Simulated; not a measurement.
Reactions of `C[Si](F)(Cl)[O][AlH2]`.

Gas-phase electronic energies from the program, PBE0-D4/def2-TZVP geometries. CCSD(T)/CBS is the MP2 limit (def2-TZVPP, def2-QZVPP) plus CCSD(T) − MP2 in def2-TZVPP, frozen cores. This one scheme is used for every species. For Se outer-core shells are correlated without core-valence functions, which leaves a few kJ/mol of doubt a bond. Scalar relativity is left out up to krypton. Each species was taken in one conformer, which may not be the lowest.

(1) Order these by ΔE at CCSD(T)/CBS, lowest first. (Best estimate.)
A. `C[Si](F)(Cl)[O][AlH2]` + `C1[SiH2][SiH2]1` → `[AlH2][SiH]1C[SiH2]1` + `C[Si](O)(F)Cl`
B. `C[Si](F)(Cl)[O][AlH2]` + `C=CCO` → `C=CC[O][AlH2]` + `C[Si](O)(F)Cl`
C. `C[Si](F)(Cl)[O][AlH2]` → `F[Si]Cl` + `C[O][AlH2]`
D. `C[Si](F)(Cl)[O][AlH2]` + H₂Se → `C[Si](F)(Cl)[SeH]` + `[OH][AlH2]`
E. `C[Si](F)(Cl)[O][AlH2]` + H–F → `C[Si](F)(F)[O][AlH2]` + HCl
F. `C[Si](F)(Cl)[O][AlH2]` + `CCO[Si](O)(O)O` → `CCO[Si](C)(F)Cl` + `O[Si](O)(O)[O][AlH2]`
G. `C[Si](F)(Cl)[O][AlH2]` + `NB(O)F` → `OB(F)[NH][AlH2]` + `C[Si](O)(F)Cl`
H. `C[Si](F)(Cl)[O][AlH2]` + H₂ → `C[SiH](F)[O][AlH2]` + HCl

Largest T1 diagnostic: 0.015, for `[AlH2][SiH]1C[SiH2]1`.

## Answers

(1) E (-50.0 kJ/mol), F (+0.7 kJ/mol), B (+29.7 kJ/mol), G (+62.5 kJ/mol), D (+78.9 kJ/mol), H (+95.9 kJ/mol), A (+113.3 kJ/mol), C (+409.0 kJ/mol).

Wall times of runs on species here (2 to 11 atoms): CCSD(T)/def2-QZVPP single point (6 runs), 0.15 to 30 s each on 2 threads, plus one NVIDIA H100 GPU for one of the runs; PBE0-D4/def2-TZVP vibrational analysis (15 runs), 0.15 s to 6.6 min each on 2 to 4 threads. They ran on various AMD EPYC, Arm Neoverse and Intel Xeon processors (where recorded). Some hosts and some GPUs were shared with other jobs. The program was a development build.
